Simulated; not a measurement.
Molecule: C$_{3}$H$_{4}$Cl, charge 0, multiplicity 2. SMILES: C=[C]CCl
Coordinates optimised at B3LYP-D3(BJ)/def2-TZVP:
```xyz
8

C     -1.9715     0.0061    -0.6626
C     -0.7536    -0.0651    -1.1101
C      0.6418    -0.0785    -0.7570
Cl     0.8933     0.0583     1.0772
H     -2.8334    -0.0201    -1.3206
H     -2.1693     0.0961     0.4062
H      1.1843     0.7644    -1.1798
H      1.1319    -1.0076    -1.0404
```
Charge 0, spin multiplicity 2.

Wanted: enthalpy of formation at 298 K, in kcal/mol. Conventions: UHF or UKS for open shells; spin-orbit terms left out; dispersion terms only where a functional's name holds one; LANL2DZ with its own core potentials from Na on; 6-311+G** with 5d, 6d on Na to Ar; 6-31G* and kin with 6d, 5d where marked; non-relativistic. First-principles rows: single points at B3LYP-D3(BJ) geometries, with unscaled harmonic terms from B3LYP/6-31G* at its own minima, enthalpies of formation by atomisation with measured atoms.

| level | program | enthalpy of formation at 298 K (kcal/mol) |
|---|---|---|
| B3LYP/STO-3G | unnamed code | -50.6 |
| B3LYP/3-21G | unnamed code | 75.6 |
| B3LYP/LANL2DZ | unnamed code | 89.3 |
| B3LYP/6-31G | unnamed code | 79.0 |
| B3LYP/6-31G* | unnamed code | 59.8 |
| B3LYP/6-31+G* | unnamed code | 65.7 |
| B3LYP/6-31G** | unnamed code | 56.0 |
| B3LYP/def2-SVP | unnamed code | 55.0 |
| B3LYP/cc-pVDZ | unnamed code | 70.1 |
| B3LYP/6-311+G** | unnamed code | 63.5 |
| B3LYP/def2-TZVPD | unnamed code | 58.4 |

No value to compare with is used here. The 10 habitual levels span -50.6 (B3LYP/STO-3G) to 89.3 kcal/mol (B3LYP/LANL2DZ); B3LYP/def2-TZVPD gives 58.4.

The sets are all those run for this method; left out are runs that failed, that the program found above a lower state of the same kind, or whose <S^2> lies over 0.5 above the pure value.
